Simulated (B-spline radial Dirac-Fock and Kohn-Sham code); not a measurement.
## Auger decay of the 3p1/2 hole in Es⁴⁺

System: Es⁴⁺ in the configuration 1s2 2s2 2p6 3s2 3p6 3d10 4s2 4p6 4d10 4f14 5s2 5p6 5d10 5f9 6s2 6p6, inside a Watson sphere of charge -4 and radius 1.6 Å (a model of the Madelung potential; inside it an electron's potential energy is raised by 36.0 eV).

Input of the calculation (task.json; shells as n, l, electrons):

```json
{"items": [{
  "Z": 99,
  "q": 4,
  "cfg": [[1, 0, 2], [2, 0, 2], [2, 1, 6], [3, 0, 2], [3, 1, 6], [3, 2, 10], [4, 0, 2], [4, 1, 6], [4, 2, 10], [4, 3, 14], [5, 0, 2], [5, 1, 6], [5, 2, 10], [5, 3, 9], [6, 0, 2], [6, 1, 6]],
  "A": 252,
  "rrms": 5.8505,
  "watson": [-4, 1.6],
  "do": ["binding", "quiet", "decay"],
  "holes": ["K", "L1", "L2", "L3", "M1", "M2", "M3", "M4", "M5", "N1", "N2", "N3", "N4", "N5", "N6", "N7"]
}]}
```

Launch: `python xray_run.py task.json out`

These are calculated numbers from a radial atomic solver; the model is independent-particle radiative and Coulomb Auger rates from relativistic LDA hole-state orbitals, with Dirac-Fock energies. Kinetic energies are configuration averages from the vacuum level; the two-hole energies are estimated from single-hole states.

```csv
transition,kinetic energy (eV),width (meV),share (%)
M2-M4N2,175.5,856,5.5
M2-M3N5,255.9,328,2.1
M2-M5N2,423.3,962,6.2
M2-M4N3,534.7,452,2.9
M2-M3N6,659.0,467,3.0
M2-M3N7,677.6,361,2.3
M2-M4N4,841.8,274,1.8
M2-M4N5,904.4,522,3.3
M2-M4N6,1311.3,2690,17.2
M2-M4N7,1326.6,4260,27.3
```

Coster-Kronig rates are the weakest part of this model and often come out 1.5 to 2.5 times too large. The listed channels hold 71 % of the non-radiative rate. Summed by principal shells, of 15.6 eV in all: MMN 76.1 %, MMO 10.6 %, MNN 9.0 %, MNO 2.8 %, MMP 1.0 %, MNP 0.3 %.
